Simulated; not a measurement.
The numbers below are computed, except where a source is named.
Species: the radium ion Ra31+. Configuration: [Kr] 4d10 4f11. Level of theory: Dirac Kohn-Sham, PBE, spin-unpolarised, spherical densities, finite nucleus; open shells fill j = l - 1/2 first; Fermi nuclear charge, rms radius 5.7211 fm (a radial shooting solver on a logarithmic mesh with Libxc functionals).

X-ray form factor f0, the Fourier transform of the density (f0(0) = 57):

sin(theta)/lambda (1/angstrom),f0 (electrons)
0.05,56.912
0.1,56.648
0.15,56.212
0.2,55.611
0.25,54.852
0.3,53.946
0.4,51.739
0.5,49.101
0.6,46.155
0.8,39.841
1,33.690
1.25,27.133
1.5,22.240
2,16.622

The calculation behind this took 0.14 s (wall time) on one thread (processor not recorded).
